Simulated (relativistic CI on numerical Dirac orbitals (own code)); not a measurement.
# Sensitivity of the levels of Ds21+ to α and to the nuclear radius

These numbers are calculated, not measured: Dirac-Coulomb-Breit CI, orbitals from a KLI potential per configuration, derivatives by finite differences, unscaled Slater integrals, QED left out (own radial code, finite nucleus).

CI space (outside the closed core [Xe] 4f14 5d10): 5f⁸6s²6p, 5f¹⁰6s. The list is cut by size and lacks configurations that can hold low levels.

With x = (α/α₀)² − 1 an excitation energy changes as ω = ω₀ + qx; K = 2q/ω₀ is the relative enhancement. Terms are leading LS components, so labels can repeat. The field-shift factor is F = δν/δ⟨r²⟩ for the transition from the lowest level.

Lowest level 5f⁸6s²6p ⁶F°11/2.

```
           Level  ω₀ (cm⁻¹)  q (cm⁻¹)  F (GHz/fm²)
 5f⁸6s²6p ⁴D°7/2     8462.5     -3214        -5.25
5f⁸6s²6p ⁶G°13/2     8710.1      6134        -13.6
 5f⁸6s²6p ⁴F°9/2    14429.8     80.62        -11.3
 5f⁸6s²6p ⁴P°3/2    25248.4      3544       -0.614
 5f⁸6s²6p ⁸F°9/2    28227.8     34840           32
 5f⁸6s²6p ⁶F°5/2    28613.3      5807       -0.961
5f⁸6s²6p ⁶G°11/2    36142.1     25810         23.2
 5f⁸6s²6p ⁶D°5/2    38528.0     36230         22.8
 5f⁸6s²6p ⁶F°1/2    41940.3     24650         23.1
 5f⁸6s²6p ⁸G°7/2    43027.2     33300         25.6
5f⁸6s²6p ⁶G°13/2    46968.8     25710         17.1
5f⁸6s²6p ⁶F°11/2    49753.4     45170         6.61
 5f⁸6s²6p ⁶F°3/2    51811.6     41700         25.3
```

At this charge energies of transitions that change n are usually good to better than 1 %, and those within a shell (Δn = 0) to a few per cent. Terms inside the open d or f shell come out 10 to 20 % too wide with unscaled integrals.

(1) Which transition from the lowest level has the largest |K|?

Results:

(1) 5f⁸6s²6p ⁸F°9/2 at 28227.8 cm⁻¹, K = 2.47.
